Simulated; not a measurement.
`C=C(Cl)BOC` + HBr → `COBBr` + `C=CCl`  (ligand exchange at a B–C bond)

Program: an electronic-structure code. Geometries: PBE0-D4/def2-TZVP. ΔE: electronic, gas phase. CCSD(T)/CBS is the MP2 limit (def2-TZVPP, def2-QZVPP) plus CCSD(T) − MP2 in def2-TZVPP, frozen cores. This one scheme is used for every species. Functionals use def2-TZVPP. For Br outer-core shells are correlated without core-valence functions, which leaves a few kJ/mol of doubt a bond. Scalar relativity is left out up to krypton. Each species was taken in one conformer, which may not be the lowest.

```json
{"level": "PBE", "ΔE (kcal/mol)": "-13.7"}
{"level": "SCS-MP2/def2-TZVPP", "ΔE (kcal/mol)": "-13.9"}
```

Question: What does CCSD(T)/CBS give? (An estimate is asked.)

Answer: The calculation gave: -13.5 kcal/mol. The listed levels differ from it by -0.2, -0.4 kcal/mol.

Largest T1 diagnostic among the species: 0.013.

In def2-TZVPP, CCSD(T) changes the Hartree–Fock value by +1.7 kcal/mol (the triples alone add +0.3 kcal/mol) and MP2 changes it by +0.8 kcal/mol. The D4 term adds +1.2 kcal/mol with B3LYP and +0.7 kcal/mol with PBE0; it sums over pairs of atoms, weighted by their polarisabilities, and B3LYP, whose exchange is more repulsive, gets the larger term.

B3LYP here is the variant with VWN-RPA as its local correlation; programs differ in this.

CCSD(T)/CBS has its own doubt, a few kJ/mol and more with outer-core shells, so smaller differences from it don't rank the levels.

Wall-clock times of runs on species here (2 to 12 atoms): PBE0-D4/def2-TZVPP single point (4 runs), 0.5 to 3.7 s each; CCSD(T)/def2-QZVPP single point (2 runs), 6.5 to 41 s each. They ran on 2 to 4 threads of various AMD EPYC, Arm Neoverse and Intel Xeon processors (where recorded). Some hosts were shared, so the times are rough. The program was a development build.
